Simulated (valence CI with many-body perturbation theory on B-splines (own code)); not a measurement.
# Forbidden lines of Ts CIII

Level of theory: valence CI with perturbative core correlation (CI+MBPT): five valence electrons over a frozen Dirac-Fock core [Ne], a basis of 11 s, 11 p, 10 d, 8 f, 5 g, 2 h functions for each j, with the one-electron correlation potential Σ1 (screened to all orders), the two-electron term Σ2, the three-electron term Σ3, Breit, model QED; selected single and double excitations, second order for the rest, scaled by the run's own slope (own B-spline code, finite nucleus).

No measured spectrum was set against this ion. As an estimate, large intervals hold to a few tenths of a per cent, small ones and those within an open d or f shell to about a per cent. Among the levels kept, up to 4300 cm⁻¹ of a level comes from second order outside the variational space, and about a tenth of that is noise between levels of different J, which matters for small intervals. The start configuration was taken from a lighter ion of the sequence.

Lines 51 to 82 of 82 in falling wavelength, among levels below 699.08 Ry, chosen from the decays that carry over 1 % of a level's rate. Wavelengths and rates use the calculated energies. Electric multipoles are in the length gauge with retardation, E1 and E2 with the static RPA response of the core. M1 uses the relativistic operator with retardation. S is in atomic units (e²a₀⁴ for E2 and M2, e²a₀⁶ for E3), for M1 in squared Bohr magnetons. Weak lines are less certain than strong ones. Lines between different terms over intervals too small for the method are left out, as are lines whose strength nearly cancels. The highest levels of a list are the least certain.

Levels are named by their leading jj configuration (3d3/2^4 stands for four electrons in 3d with j = 3/2), which in mixed levels can hold well under half, so a name can repeat and another be missing. Letters in brackets count levels of one name in rising energy.

```csv
λ vac (nm),Upper,Lower,Type,A (s⁻¹),S (a.u.)
0.3183,(3s^2 3p3/2^2 3d5/2) J=5/2 [b],(3s^2 3p1/2 3p3/2 3d5/2) J=5/2 [b],M1,2.14e+11,1.53e+00
0.3182,(3s^2 3p3/2^2 3d5/2) J=5/2 [a],(3s^2 3p1/2 3p3/2 3d5/2) J=5/2 [a],M1,2.68e+10,1.92e-01
0.3176,(3s^2 3p3/2^2 3d5/2) J=5/2 [a],(3s^2 3p1/2 3p3/2 3d5/2) J=3/2 [a],M1,3.09e+10,2.20e-01
0.3171,(3s^2 3p3/2^2 3d5/2) J=5/2 [a],(3s^2 3p1/2 3p3/2 3d5/2) J=9/2,E2,6.14e+10,1.06e-04
0.3156,(3s^2 3p3/2^2 3d5/2) J=5/2 [a],(3s^2 3p1/2 3p3/2 3d5/2) J=7/2 [a],M1,2.20e+11,1.54e+00
0.2994,(3s 3p1/2^2 3p3/2 3d5/2) J=9/2,(3s^2 3p1/2^2 3d5/2) J=5/2,M2,2.33e+09,5.01e-06
0.2709,(3s 3p1/2 3p3/2 3d3/2 3d5/2) J=11/2,(3s^2 3p1/2 3p3/2 3d5/2) J=7/2 [a],E2,3.43e+10,5.37e-05
0.2700,(3s 3p1/2^2 3p3/2 3d3/2) J=5/2 [a],(3s^2 3p1/2^2 3p3/2) J=3/2,E2,6.34e+10,4.87e-05
0.2698,(3s 3p1/2^2 3d3/2 3d5/2) J=7/2 [a],(3s^2 3p1/2^2 3d5/2) J=5/2,E2,6.32e+10,6.45e-05
0.2693,(3s 3p1/2^2 3d3/2^2) J=3/2,(3s^2 3p1/2^2 3d3/2) J=3/2,E2,5.68e+10,2.87e-05
0.2688,(3s 3p1/2^2 3p3/2 3d3/2) J=7/2,(3s^2 3p1/2^2 3p3/2) J=3/2,E2,1.04e+11,1.05e-04
0.2682,(3s 3p1/2^2 3d3/2^2) J=5/2,(3s^2 3p1/2^2 3d3/2) J=3/2,E2,2.10e+11,1.56e-04
0.2681,(3s 3p1/2^2 3d3/2 3d5/2) J=9/2,(3s^2 3p1/2^2 3d5/2) J=5/2,E2,1.22e+11,1.50e-04
0.2675,(3s 3p1/2^2 3d3/2 3d5/2) J=5/2 [b],(3s^2 3p1/2^2 3d5/2) J=5/2,E2,1.24e+11,9.08e-05
0.2670,(3s 3p1/2^2 3d3/2 3d5/2) J=7/2 [b],(3s^2 3p1/2^2 3d5/2) J=5/2,E2,5.20e+10,5.04e-05
0.2666,(3s 3p1/2^2 3d3/2 3d5/2) J=3/2 [b],(3s^2 3p1/2^2 3d5/2) J=5/2,E2,1.15e+11,5.51e-05
0.2659,(3s 3p1/2^2 3d3/2 3d5/2) J=1/2,(3s^2 3p1/2^2 3d5/2) J=5/2,E2,1.25e+11,2.98e-05
0.2658,(3s 3p1/2^2 3d3/2^2) J=1/2,(3s^2 3p1/2^2 3d3/2) J=3/2,E2,1.55e+11,3.67e-05
0.2344,(3s 3p1/2^2 3d3/2 3d5/2) J=5/2 [a],(3s^2 3p1/2^2 3d3/2) J=3/2,E2,8.68e+10,3.29e-05
0.2340,(3s 3p1/2^2 3p3/2 3d5/2) J=7/2 [a],(3s^2 3p1/2^2 3p3/2) J=3/2,E2,1.95e+11,9.79e-05
0.2336,(3s 3p1/2^2 3p3/2 3d5/2) J=3/2 [a],(3s^2 3p1/2^2 3p3/2) J=3/2,E2,3.94e+11,9.80e-05
0.2334,(3s 3p1/2^2 3d5/2^2) J=5/2,(3s^2 3p1/2^2 3d5/2) J=5/2,E2,2.02e+11,7.48e-05
0.2329,(3s 3p1/2^2 3d3/2 3d5/2) J=5/2 [b],(3s^2 3p1/2^2 3d3/2) J=3/2,E2,3.25e+11,1.20e-04
0.2328,(3s 3p1/2^2 3d5/2^2) J=7/2,(3s^2 3p1/2^2 3d5/2) J=5/2,E2,6.67e+11,3.26e-04
0.2326,(3s 3p1/2^2 3d3/2 3d5/2) J=7/2 [b],(3s^2 3p1/2^2 3d3/2) J=3/2,E2,3.84e+11,1.87e-04
0.2323,(3s 3p1/2^2 3d5/2^2) J=3/2,(3s^2 3p1/2^2 3d5/2) J=5/2,E2,5.51e+11,1.33e-04
0.2322,(3s 3p1/2^2 3d3/2 3d5/2) J=3/2 [b],(3s^2 3p1/2^2 3d3/2) J=3/2,E2,3.78e+11,9.12e-05
0.2319,(3s 3p1/2^2 3p3/2 3d5/2) J=1/2,(3s^2 3p1/2^2 3p3/2) J=3/2,E2,3.82e+11,4.57e-05
0.2317,(3s 3p1/2^2 3d3/2 3d5/2) J=1/2,(3s^2 3p1/2^2 3d3/2) J=3/2,E2,4.20e+11,5.01e-05
0.2310,(3s 3p1/2^2 3d5/2^2) J=1/2,(3s^2 3p1/2^2 3d5/2) J=5/2,E2,3.12e+11,3.66e-05
0.1918,(3s^2 3p1/2^2 4p1/2) J=1/2,(3s^2 3p1/2^2 3p3/2) J=3/2,E2,2.91e+12,1.35e-04
0.1548,(3s^2 3p1/2^2 4p3/2) J=3/2,(3s^2 3p1/2^2 3p3/2) J=3/2,E2,2.00e+12,6.37e-05
```

Timing: the run behind this took 3.9 min of wall time on one thread of Intel Xeon Platinum 8259CL (Skylake/Cascade Lake). The host was shared with other jobs, which can slow a run.
